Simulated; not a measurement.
C$_{2}$HCl$_{2}$, charge +1, singlet, at a GFN2-xTB geometry (a state made from the parent by changing its charge); HF/cc-pVDZ.

Input for the program:
Input:
```yaml
crystal:
  periodic: [false, false, false]
  atoms:
    - {symbol: Cl, position_ang: [2.05318200, -0.56658359, 0.15197707]}
    - {symbol: C, position_ang: [0.51394927, -0.40276810, 0.06351596]}
    - {symbol: C, position_ang: [-0.76708450, -0.36004515, -0.00096763]}
    - {symbol: Cl, position_ang: [-1.88909716, 0.91446797, -0.17821240]}
    - {symbol: H, position_ang: [-1.27063089, -1.33715491, 0.07071073]}
basis:
  gaussian:
    orbitals: cc-pVDZ
hamiltonian:
  xc: hf
total_charge: 1
scf: {lower_state_search: off}
```

What the program printed (banner, timings and long lists left out):

```
Functional definition: HF
these checks for a lower state are left out or cut short: stability, starts, cluster_reference, orbital_swaps, neighbouring_geometries, increment
699 factors; integrals over basis functions are off by at most 1.2e-3 eV
mean field evaluation 1: about -27071.1579 eV, gradient 2.1e1 eV
mean field evaluation 2: about -27071.3043 eV, gradient 2.1e1 eV
mean field evaluation 4: about -27072.8910 eV, gradient 3.3e0 eV
mean field evaluation 8: about -27072.9695 eV, gradient 1.7e-1 eV
mean field -27072.96968380 eV, -994.9132851616 hartree, gradient 2.0e-6 eV, S^2 0.000000; 0 other end points of the search recorded, 0 dependent functions left out
reference -27072.96968380 eV, -994.9132851616 hartree; 23, 23 occupied and 46, 46 virtual orbitals, 699 factors
Total energy: -27072.96968380 eV, -994.9132851616 hartree
Checks for a lower state left out: stability, starts, cluster_reference, orbital_swaps, neighbouring_geometries, increment
```
